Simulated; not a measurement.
The numbers below are computed, except where a source is named.
Q: The polonium ion Po4+, configuration [Kr] 4d10 4f14 5s2 5p5 5d10 6s2 7s1 (not the ground configuration). Code: a radial shooting solver on a logarithmic mesh with Libxc functionals. Model: scalar-relativistic Kohn-Sham, PBE, spin-polarised, spherical densities, finite nucleus; open shells are filled with parallel spins first (spin-orbit coupling, left out, can overturn this in heavy ions); Fermi nuclear charge, rms radius 5.5628 fm. Some entries of the table are withheld. Estimate them.

orbital  occ.  eigenvalue (eV)  r(max) (bohr)  <r> (bohr)
1s up       1        -93267.86       0.009481     0.01554
1s down     1        -93267.66       0.009481     0.01554
2s up       1        -16880.69        0.05526     0.06539
2s down     1        -16880.58        0.05526     0.06539
2p up       3        -14413.90        0.04622     0.05967
2p down     3        -14413.74        0.04622     0.05967
3s up       1        -4139.200         0.1559      0.1687
3s down     1        -4139.076         0.1559      0.1687
3p up       3        -3436.494         0.1565      0.1711
3p down     3        -3436.355         0.1565      0.1711
3d up       5        -2739.974         0.1275      0.1551
3d down     5        -2739.836         0.1275      0.1551
4s up       1        -1005.091         0.3496      0.3701
4s down     1        -1004.870         0.3496      0.3701
4p up       3        -774.7385         0.3696      0.3953
4p down     3        -774.5109         0.3696      0.3953
4d up       5        -514.3189         0.3748      0.4141
4d down     5        -514.0577         0.3748      0.4140
4f up       7        -228.4349         0.3345      0.4283
4f down     7        -228.1147         0.3345      0.4279
5s up       1        -225.6378         0.7515      0.8051
5s down     1        -224.5296         0.7512      0.8052
5p up       3        -159.2908         0.8357         (1)
5p down     2        -158.2030         0.8358         (2)
5d up       5         -84.3112         0.9820       1.123
5d down     5         -83.4234         0.9838       1.127
6s up       1         -60.1854          1.671       1.814
6s down     1         -59.8399          1.674       1.815
7s up       1         -26.8315          3.546       3.632
7s down     0         -25.5241          3.477       3.545

A: 
(1) 5p up <r> (bohr): 0.9107
(2) 5p down <r> (bohr): 0.9116

The calculation behind this took 0.3 s (wall time) on one thread of Arm Neoverse V2. The host was shared, so the time is rough.
